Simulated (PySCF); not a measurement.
The same groups moved round the core (quinoline methyl). Gas-phase values, no solvent. Strings in code marks are SMILES.

The S1–T1 gap (TDA) from two functionals at the same geometries (B3LYP-D3(BJ)/def2-SVP), both in PySCF: PBE-D3(BJ)/def2-TZVP and TPSSh-D3(BJ)/def2-TZVP. Excitations are Tamm–Dancoff values on a coarser integration grid. The basis has no diffuse functions, so Rydberg states are missing or too high.

| species | PBE-D3(BJ)/def2-TZVP (eV) | TPSSh-D3(BJ)/def2-TZVP (eV) |
|---|---|---|
| `Cc1ccc2ccccc2n1` | 0.54 | 1.02 |
| `Cc1ccc2cccnc2c1` | 0.56 | 1.04 |
| `c1cc2c(nccc2)c(c1)C` | 0.66 | 1.11 |
| `c12c(cccc2)c(C)ccn1` | 0.55 | 1.04 |
| `Cc1cnc2ccccc2c1` | 0.59 | 1.05 |

Over these rows, drawn at random from the members with no instability flagged (it was tested for open shells, ions and some series alone), PBE minus TPSSh-D3(BJ): mean -0.47 eV, from -0.49 eV to -0.45 eV.
